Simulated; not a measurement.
All-electron atom: Cs4+ in [Kr] 4d10 5s2 5p3. All-electron calculation, scalar-relativistic Kohn-Sham, r2SCAN, spin-polarised, spherical densities, finite nucleus; open shells are filled with parallel spins first (spin-orbit coupling, left out, can overturn this in heavy ions); meta-GGA in the generalised Kohn-Sham scheme; Fermi nuclear charge, rms radius 4.8041 fm. Program: a radial shooting solver on a logarithmic mesh with Libxc functionals.

Normalised radial functions P(r) = r R(r), r in bohr:

r           4d up  4d down
0.004389   0.0002   0.0002
0.005854   0.0005   0.0005
0.007808   0.0012   0.0012
0.01041    0.0026   0.0026
0.01378    0.0055   0.0055
0.01838    0.0118   0.0119
0.02451    0.0247   0.0248
0.03243    0.0492   0.0493
0.04326    0.0955   0.0958
0.05769    0.1752   0.1757
0.07695    0.2979   0.2987
0.1018     0.4528   0.4540
0.1358     0.6080   0.6096
0.1811     0.6678   0.6695
0.2396     0.5188   0.5201
0.3196     0.0860   0.0860
0.4263    -0.5328  -0.5343
0.5686    -1.0598  -1.0628
0.7523    -1.2084  -1.2127
1.003     -0.9595  -0.9619
1.338     -0.5448  -0.5399
1.771     -0.2265  -0.2144
2.362     -0.0596  -0.0542
3.15      -0.0090  -0.0082
4.201     -0.0006  -0.0006
5.559     0.0000  0.0000
7.414     0.0000  0.0000

4d up: eigenvalue -118.91 eV, 1 radial node at r = 0.334 bohr, <r> = 0.834 bohr, 90 % of the charge inside 1.26 bohr. 4d down: eigenvalue -118.35 eV, 1 radial node at r = 0.334 bohr, <r> = 0.829 bohr, 90 % of the charge inside 1.25 bohr.

Timing: the run behind this took 0.21 s of wall time on one thread (processor not recorded).
